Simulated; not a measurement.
## Which isomer of C2H2FSi− gives these data?

These gas-phase data were calculated for one isomer of C2H2FSi− at B3LYP-D3(BJ)/def2-SVPD (harmonic, unscaled wavenumbers; equilibrium rotational constants with average atomic masses):

- rotational constants: 19.19, 3.263, 2.843 GHz
- all wavenumbers above 1500 cm⁻¹: 2962, 2945, 1728

Candidates:

(1) `[C-]#C[SiH2]F`, a singlet
(2) `C=C=[Si-]F`, a singlet
(3) `C#C[SiH-]F`, a singlet

Q: Which candidate do the data belong to?

A: Candidate (2). No mode falls between 3300 and 3560 cm⁻¹, where the ≡C–H stretch of (3) would stand. No mode falls between 2000 and 2380 cm⁻¹, where the Si–H stretch of (1) would stand.

The same quantities for all candidates:

```tsv
	rotational constants (GHz)	wavenumbers above 1500 cm⁻¹	E above the lowest, B3LYP-D3(BJ)/def2-SVPD (kcal/mol)
(1)	20.35, 3.407, 3.02	2161, 2133, 2032	0.0
(2)	19.19, 3.263, 2.843	2962, 2945, 1728	1.3
(3)	16.28, 3.38, 2.872	3440, 2050, 1886	1.9
```

Harmonic stretches to hydrogen usually lie a few per cent above observed fundamentals. Programs: an electronic-structure code.

Cost: 6 timed runs behind this (inputs of 6 atoms) took 8.4 to 37 s of wall time each (median 25 s), on 2 threads of Arm Neoverse V1. Launch command: `dft run input.yaml --threads 2 --pin off --max-ram 4350MiB --events-out events.jsonl --progress --plain --runs-dir runs`. The hosts were shared, so the times are rough. The program was a development build.
